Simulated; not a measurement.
Program: an electronic-structure code. Geometries: PBE0-D4/def2-TZVP. ΔE: electronic, gas phase. CBS: MP2 limit from def2 TZ/QZ plus the TZ coupled-cluster correction, frozen cores. Functionals use def2-TZVPP. B3LYP here is the variant with VWN-RPA as its local correlation; programs differ in this. One conformer a species, not always the lowest.

Reaction (substitution at a C–Si bond): `C[Si](C)(F)S` + `CC(N)=S` → `CNC(C)=S` + `C[SiH](F)S`

`C[Si](C)(F)S`:

Z-matrix (Å, degrees):
```
C
Si 1 1.854
H 1 1.093 2 110.6
H 1 1.093 2 110.8 3 119.8
H 1 1.092 2 110.6 3 -120.5
C 2 1.854 1 112.6 3 -56.5
F 2 1.603 1 108.4 3 63.5
S 2 2.143 1 111.8 3 176.6
H 6 1.092 2 110.6 1 176.9
H 6 1.093 2 110.8 1 -63.3
H 6 1.094 2 110.6 1 56.5
H 8 1.344 2 93.2 1 63.5
```

`CC(N)=S`:

Cartesian coordinates in Å:
```
C -0.942 -0.424 -0.380
C 0.515 -0.094 -0.254
N 0.814 0.708 0.777
S 1.662 -0.678 -1.275
H -1.130 -0.938 -1.318
H -1.244 -1.077 0.445
H -1.555 0.481 -0.330
H 1.774 0.959 0.937
H 0.105 1.062 1.397
```

`CNC(C)=S`:

```xyz
12

C    -1.158    0.335    0.922
N    -0.898   -0.338   -0.326
C     0.294   -0.490   -0.917
C     1.457    0.137   -0.211
S     0.455   -1.316   -2.335
H    -2.233    0.352    1.089
H    -0.691   -0.177    1.769
H    -0.803    1.369    0.905
H    -1.667   -0.774   -0.811
H     2.371   -0.070   -0.759
H     1.550   -0.250    0.808
H     1.323    1.221   -0.135
```

`C[SiH](F)S`:

```xyz
9

C     0.445   -1.023    0.321
Si   -0.152    0.729    0.338
F     1.137    1.678    0.263
S    -1.492    1.153   -1.256
H    -0.396   -1.713    0.418
H     0.969   -1.248   -0.611
H     1.136   -1.196    1.150
H    -0.897    1.093    1.564
H    -0.750    0.527   -2.187
```

```tsv
level	ΔE (kcal/mol)	difference from CCSD(T)/CBS
PBE-D4	17.0	-0.7
r2SCAN-D4	18.2	0.5
PBE0-D4	17.6	-0.1
B3LYP-D4	17.1	-0.6
ωB97X-V	17.1	-0.6
ωB97M-V	18.2	0.5
B2PLYP	17.1	-0.6
PBE	16.8	-0.9
r2SCAN	18.2	0.5
PBE0	17.4	-0.3
B3LYP	16.7	-1.0
HF/def2-TZVPP	16.8	-0.9
MP2/def2-TZVPP	17.7	0.0
SCS-MP2/def2-TZVPP	16.7	-1.0
CCSD/def2-TZVPP	17.3	-0.4
CCSD(T)/def2-TZVPP	17.2	-0.5
HF/def2-QZVPP	16.8	-0.9
MP2/def2-QZVPP	18.0	0.3
SCS-MP2/def2-QZVPP	17.1	-0.6
HF/CBS(def2)	16.7	-1.0
MP2/CBS(def2)	18.3	0.6
CCSD/CBS(def2)	17.9	0.2
CCSD(T)/CBS	17.7	0
```

Largest T1 diagnostic among the species: 0.016.

CCSD(T)/CBS has its own doubt, a few kJ/mol and more with outer-core shells, so smaller differences from it don't rank the levels.

Wall-clock times of runs on species here (9 to 12 atoms): PBE-D4/def2-TZVPP single point (4 runs), 2 to 2.9 s each; B3LYP-D4/def2-TZVPP single point (4 runs), 3.7 to 6 s each; wB97X-V/def2-TZVPP single point (4 runs), 6 to 9.5 s each; wB97M-V/def2-TZVPP single point (4 runs), 8.5 to 14 s each; PBE0-D4/def2-TZVP relaxation (4 runs), 19 s to 1.9 min each; CCSD(T)/def2-TZVPP single point (4 runs), 37 s to 3.8 min each. They ran on 2 to 4 threads of Arm Neoverse V1 or Arm Neoverse V2 (where recorded). Some hosts were shared, so the times are rough. The program was a development build.
